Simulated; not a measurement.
Hf24+, 48 electrons, occupied as [Kr] 4d8 4f4 (not the ground configuration). All-electron calculation, scalar-relativistic Kohn-Sham, PBEsol, spin-polarised, spherical densities, point nucleus; open shells are filled with parallel spins first (spin-orbit coupling, left out, can overturn this in heavy ions). Program: a radial shooting solver on a logarithmic mesh with Libxc functionals.

Normalised radial functions P(r) = r R(r), r in bohr:

r	4s up	4p up	4f down
0.0006953	0.1140	0.0024	0.0000
0.000891	0.1385	0.0036	0.0000
0.001133	0.1665	0.0054	0.0000
0.001452	0.2002	0.0081	0.0000
0.00186	0.2389	0.0123	0.0000
0.002365	0.2807	0.0184	0.0000
0.00303	0.3272	0.0278	0.0000
0.003883	0.3747	0.0420	0.0000
0.004976	0.4187	0.0629	0.0000
0.006326	0.4514	0.0924	0.0000
0.008106	0.4652	0.1359	0.0000
0.01039	0.4454	0.1966	0.0001
0.01321	0.3794	0.2752	0.0003
0.01692	0.2483	0.3777	0.0007
0.02169	0.0462	0.4970	0.0016
0.02757	-0.2060	0.6126	0.0038
0.03533	-0.4824	0.6991	0.0088
0.04527	-0.6900	0.6987	0.0201
0.05801	-0.7110	0.5467	0.0439
0.07375	-0.4567	0.2137	0.0895
0.0945	0.0887	-0.2916	0.1769
0.1211	0.7263	-0.8008	0.3268
0.154	1.0698	-1.0306	0.5487
0.1973	0.7837	-0.7349	0.8539
0.2528	-0.1627	0.1133	1.1889
0.3214	-1.2249	1.0934	1.4475
0.4118	-1.7835	1.6918	1.5284
0.5278	-1.5270	1.5618	1.3479
0.6763	-0.8459	0.9551	0.9553
0.8597	-0.3077	0.3929	0.5271
1.102	-0.0636	0.0954	0.2012
1.412	-0.0067	0.0124	0.0481

4s up: eigenvalue -1216.5 eV, 3 radial nodes at r = 0.0227, 0.0913, 0.244 bohr, <r> = 0.447 bohr, 90 % of the charge inside 0.637 bohr. 4p up: eigenvalue -1075.3 eV, 2 radial nodes at r = 0.0825, 0.246 bohr, <r> = 0.467 bohr, 90 % of the charge inside 0.671 bohr. 4f down (empty): eigenvalue -688.08 eV, 0 radial nodes, <r> = 0.473 bohr, 90 % of the charge inside 0.720 bohr.

Run time: the run behind this took 0.22 s on one thread (processor not recorded).
